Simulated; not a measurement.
Problem. All-electron atom: the uranium ion U17+ in [Kr] 4d10 4f14 5s2 5p5.75 5d7 6d0.25 (fractional occupations, a model configuration). All-electron calculation, Dirac Kohn-Sham, LDA (Slater exchange, Perdew-Wang correlation), spin-unpolarised, spherical densities, finite nucleus; open shells are shared between the two j in proportion to 2j + 1; Fermi nuclear charge, rms radius 5.8571 fm. Program: a radial shooting solver on a logarithmic mesh with Libxc functionals.

Spin-orbit splittings of the eigenvalues, e(l+1/2) - e(l-1/2), with zeta = 2 splitting/(2l+1) and mean radii in bohr:

| shell | occ. | splitting (eV) | zeta (eV) | <r> j=l-1/2 | <r> j=l+1/2 |
|---|---|---|---|---|---|
| 2p | 6 | 3823 | 2549 | 0.04578 | 0.05600 |
| 3p | 6 | 881.2 | 587.5 | 0.1383 | 0.1566 |
| 3d | 10 | 179.1 | 71.63 | 0.1350 | 0.1405 |
| 4p | 6 | 231.0 | 154.0 | 0.3178 | 0.3542 |
| 4d | 10 | 42.66 | 17.07 | 0.3505 | 0.3613 |
| 4f | 14 | ? | ? | 0.3491 | 0.3543 |
| 5p | 5.75 | 59.56 | 39.70 | 0.6743 | 0.7417 |
| 5d | 7 | 9.899 | 3.960 | 0.8003 | 0.8200 |
| 6d | 0.25 | 3.629 | 1.452 | 1.483 | 1.508 |

Estimate the 4f splitting.

Solution. 11.20 eV (zeta = 3.201 eV).

Cost: the run behind this took 0.22 s of wall time on one thread (processor not recorded).
